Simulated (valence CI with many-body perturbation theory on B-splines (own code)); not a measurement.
**Rg105+: electric-dipole lines**

Level of theory: valence CI with perturbative core correlation (CI+MBPT): four valence electrons over a frozen Dirac-Fock core [He], a basis of 11 s, 11 p, 9 d, 7 f, 5 g, 2 h, 1 i functions for each j, with the one-electron correlation potential Σ1 (screened to all orders), the two-electron term Σ2, the three-electron term Σ3, Breit, model QED; selected single and double excitations, second order for the rest (own B-spline code, finite nucleus).

The last digits are not significant, and no measured levels were compared; by estimate large intervals hold to a few tenths of a per cent, small ones and those within an open d or f shell to about a per cent. Among the levels kept, up to 260 cm⁻¹ of a level comes from second order outside the variational space, and about a tenth of that is noise between levels of different J, which matters for small intervals. The start configuration was taken from a lighter ion of the sequence.

Lines 101 to 150 of 207 in falling wavelength, among levels below 2834.5 Ry, chosen from the strongest by gf and those to the six lowest levels. Wavelengths and rates use the calculated energies. Electric multipoles are in the length gauge, E1 and E2 with the static RPA response of the core. Weak lines are less certain than strong ones. Lines between different terms over intervals too small for the method are left out, as are lines whose strength nearly cancels. The highest levels of a list are the least certain.

Levels are named by their leading jj configuration (3d3/2^4 stands for four electrons in 3d with j = 3/2), which in mixed levels can hold well under half, so a name can repeat and another be missing. Letters in brackets count levels of one name in rising energy.

| λ vac (Å) | Upper | Lower | A (s⁻¹) | S (a.u.) |
| --- | --- | --- | --- | --- |
| 1.484 | (2s 2p1/2^2 3s) J=1 | (2s 2p1/2 2p3/2^2) J=2 [a] | 2.47e+09 | 1.19e-08 |
| 1.390 | (2s 2p1/2^2 3p1/2) J=1 | (2s^2 2p3/2^2) J=2 | 2.21e+08 | 8.80e-10 |
| 1.229 | (2s^2 2p3/2^2) J=2 | (2s 2p1/2^2 2p3/2) J=1 | 5.42e+12 | 2.48e-05 |
| 1.225 | (2s 2p3/2^3) J=2 | (2p1/2^2 2p3/2^2) J=2 | 5.55e+12 | 2.52e-05 |
| 1.220 | (2s 2p3/2^3) J=1 | (2p1/2^2 2p3/2^2) J=0 | 3.65e+12 | 9.82e-06 |
| 1.215 | (2s^2 2p3/2^2) J=0 | (2s 2p1/2^2 2p3/2) J=1 | 1.15e+13 | 1.01e-05 |
| 1.209 | (2s^2 2p3/2^2) J=2 | (2s 2p1/2^2 2p3/2) J=2 | 5.69e+12 | 2.48e-05 |
| 1.206 | (2s 2p3/2^3) J=1 | (2p1/2^2 2p3/2^2) J=2 | 9.70e+12 | 2.52e-05 |
| 1.149 | (2s 2p1/2^2 3p3/2) J=1 | (2p1/2^2 2p3/2^2) J=0 | 3.16e+10 | 7.09e-08 |
| 1.136 | (2s 2p1/2^2 3p3/2) J=1 | (2p1/2^2 2p3/2^2) J=2 | 1.28e+11 | 2.79e-07 |
| 1.133 | (2s^2 2p1/2 3p3/2) J=2 | (2s 2p1/2 2p3/2^2) J=1 [b] | 1.81e+10 | 6.51e-08 |
| 1.132 | (2s^2 2p1/2 3p3/2) J=1 | (2s 2p1/2 2p3/2^2) J=1 [b] | 1.30e+10 | 2.80e-08 |
| 1.132 | (2s^2 2p1/2 3p3/2) J=2 | (2s 2p1/2 2p3/2^2) J=1 [a] | 6.09e+09 | 2.18e-08 |
| 1.132 | (2s^2 2p1/2 3p3/2) J=2 | (2s 2p1/2 2p3/2^2) J=2 [b] | 1.64e+10 | 5.86e-08 |
| 1.132 | (2s^2 2p1/2 3p3/2) J=1 | (2s 2p1/2 2p3/2^2) J=1 [a] | 8.09e+09 | 1.74e-08 |
| 1.128 | (2s^2 2p1/2 3p3/2) J=1 | (2s 2p1/2 2p3/2^2) J=0 | 1.47e+10 | 3.13e-08 |
| 1.113 | (2s^2 2p1/2 3p3/2) J=2 | (2s 2p1/2 2p3/2^2) J=3 | 7.67e+10 | 2.61e-07 |
| 1.109 | (2s^2 2p1/2 3p3/2) J=2 | (2s 2p1/2 2p3/2^2) J=2 [a] | 4.20e+09 | 1.41e-08 |
| 1.109 | (2s^2 2p1/2 3p3/2) J=1 | (2s 2p1/2 2p3/2^2) J=2 [a] | 8.52e+10 | 1.72e-07 |
| 1.108 | (2s 2p1/2 2p3/2^2) J=2 [a] | (2s^2 2p1/2 2p3/2) J=2 | 5.32e+12 | 1.79e-05 |
| 1.107 | (2s 2p1/2 2p3/2^2) J=2 [a] | (2s^2 2p1/2 2p3/2) J=1 | 2.69e+14 | 9.02e-04 |
| 1.105 | (2s 2p1/2 2p3/2^2) J=3 | (2s^2 2p1/2 2p3/2) J=2 | 2.65e+14 | 1.24e-03 |
| 1.098 | (2p1/2^2 2p3/2^2) J=2 | (2s 2p1/2^2 2p3/2) J=1 | 8.03e+14 | 2.62e-03 |
| 1.095 | (2s 2p3/2^3) J=2 | (2s^2 2p3/2^2) J=2 | 8.24e+14 | 2.67e-03 |
| 1.094 | (2p1/2 2p3/2^3) J=1 | (2s 2p1/2 2p3/2^2) J=1 [b] | 4.33e+14 | 8.40e-04 |
| 1.094 | (2p1/2 2p3/2^3) J=1 | (2s 2p1/2 2p3/2^2) J=1 [a] | 1.08e+15 | 2.10e-03 |
| 1.094 | (2p1/2 2p3/2^3) J=1 | (2s 2p1/2 2p3/2^2) J=2 [b] | 2.32e+14 | 4.49e-04 |
| 1.094 | (2p1/2 2p3/2^3) J=2 | (2s 2p1/2 2p3/2^2) J=1 [b] | 2.60e+14 | 8.41e-04 |
| 1.093 | (2p1/2 2p3/2^3) J=2 | (2s 2p1/2 2p3/2^2) J=1 [a] | 3.03e+14 | 9.76e-04 |
| 1.093 | (2p1/2 2p3/2^3) J=2 | (2s 2p1/2 2p3/2^2) J=2 [b] | 1.52e+15 | 4.88e-03 |
| 1.091 | (2p1/2 2p3/2^3) J=1 | (2s 2p1/2 2p3/2^2) J=0 | 2.74e+14 | 5.26e-04 |
| 1.091 | (2s 2p3/2^3) J=1 | (2s^2 2p3/2^2) J=0 | 5.43e+14 | 1.04e-03 |
| 1.090 | (2s 2p1/2^2 2p3/2) J=1 | (2s^2 2p1/2^2) J=0 | 1.12e+15 | 2.14e-03 |
| 1.089 | (2s 2p1/2 2p3/2^2) J=0 | (2s^2 2p1/2 2p3/2) J=1 | 8.53e+14 | 5.43e-04 |
| 1.086 | (2s 2p1/2 2p3/2^2) J=2 [b] | (2s^2 2p1/2 2p3/2) J=2 | 1.54e+15 | 4.88e-03 |
| 1.086 | (2p1/2^2 2p3/2^2) J=0 | (2s 2p1/2^2 2p3/2) J=1 | 1.70e+15 | 1.08e-03 |
| 1.086 | (2s 2p1/2 2p3/2^2) J=1 [a] | (2s^2 2p1/2 2p3/2) J=2 | 9.17e+13 | 1.74e-04 |
| 1.086 | (2s 2p1/2 2p3/2^2) J=1 [b] | (2s^2 2p1/2 2p3/2) J=2 | 9.25e+14 | 1.75e-03 |
| 1.085 | (2s 2p1/2 2p3/2^2) J=2 [b] | (2s^2 2p1/2 2p3/2) J=1 | 1.34e+14 | 4.22e-04 |
| 1.085 | (2s 2p1/2 2p3/2^2) J=1 [a] | (2s^2 2p1/2 2p3/2) J=1 | 1.55e+15 | 2.93e-03 |
| 1.085 | (2s 2p1/2 2p3/2^2) J=1 [b] | (2s^2 2p1/2 2p3/2) J=1 | 3.69e+12 | 6.98e-06 |
| 1.082 | (2p1/2^2 2p3/2^2) J=2 | (2s 2p1/2^2 2p3/2) J=2 | 8.40e+14 | 2.63e-03 |
| 1.079 | (2s 2p3/2^3) J=1 | (2s^2 2p3/2^2) J=2 | 1.44e+15 | 2.67e-03 |
| 1.075 | (2p1/2 2p3/2^3) J=2 | (2s 2p1/2 2p3/2^2) J=3 | 4.11e+14 | 1.26e-03 |
| 1.072 | (2p1/2 2p3/2^3) J=1 | (2s 2p1/2 2p3/2^2) J=2 [a] | 4.93e+14 | 9.00e-04 |
| 1.072 | (2p1/2 2p3/2^3) J=2 | (2s 2p1/2 2p3/2^2) J=2 [a] | 5.04e+12 | 1.53e-05 |
| 1.071 | (2s 2p1/2^2 3d3/2) J=2 | (2s 2p1/2 2p3/2^2) J=1 [b] | 3.50e+09 | 1.06e-08 |
| 1.070 | (2s 2p1/2^2 3d3/2) J=1 | (2s 2p1/2 2p3/2^2) J=1 [a] | 2.24e+10 | 4.06e-08 |
| 1.070 | (2s 2p1/2^2 3d3/2) J=1 | (2s 2p1/2 2p3/2^2) J=2 [b] | 6.42e+09 | 1.16e-08 |
| 1.070 | (2s^2 2p1/2 3d3/2) J=1 | (2s^2 2p3/2^2) J=0 | 5.06e+09 | 9.17e-09 |

Time and hardware: the calculation behind this took 2.5 min of wall time on one thread of Intel Xeon Platinum 8488C (Sapphire Rapids). The host was shared with other jobs.
